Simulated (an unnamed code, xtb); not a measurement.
One start relaxed at several levels (xtb for GFN2-xTB, else the unnamed code in def2-TZVP; correlated levels with the program's default frozen cores; the unnamed code runs restricted): SiHCl3, start shape: tetrahedral.

```xyz
5

Si     0.0449     0.0952     0.1002
H      0.4938     1.0467     1.1018
Cl    -0.2880     1.1307    -1.7878
Cl    -1.8148    -0.8297     0.7589
Cl     1.5641    -1.4427    -0.1730
```
Charge 0, spin multiplicity 1.

MP2 started from a stationary point reached with PBE0/def2-TZVP. Bonds are judged by distance (1.2 times the sum of covalent radii, 1.32 for bridging hydrogen, 1.5 where pieces are held stiffly; atoms across a flat four-ring of two O, N, S or halogen bridges, and doubly bridged s-block atoms, are not joined).

```csv
level,first stationary point,lowering from it (kcal/mol),final structure,point group,Cl–Si bonds (Å),Si–H bonds (Å),lowest mode (cm⁻¹),"rough cost (core-s, shared machine)"
GFN2-xTB,minimum,0.0,"same bonds, tetrahedral",C3v,2.010,1.451,138,-
PBE,minimum,0.0,"same bonds, tetrahedral",C3v,2.047,1.479,165,90
PBE0,minimum,0.0,"same bonds, tetrahedral",C3v,2.030,1.469,171,100
MP2,minimum,0.0,"same bonds, tetrahedral",C3v,(withheld),(withheld),(withheld),300 (from a pre-relaxed start)
```

Q: Estimate the withheld MP2 entries.

A: 
- MP2, Cl–Si bonds (Å): 2.029
- MP2, Si–H bonds (Å): 1.461
- MP2, lowest mode (cm⁻¹): 176
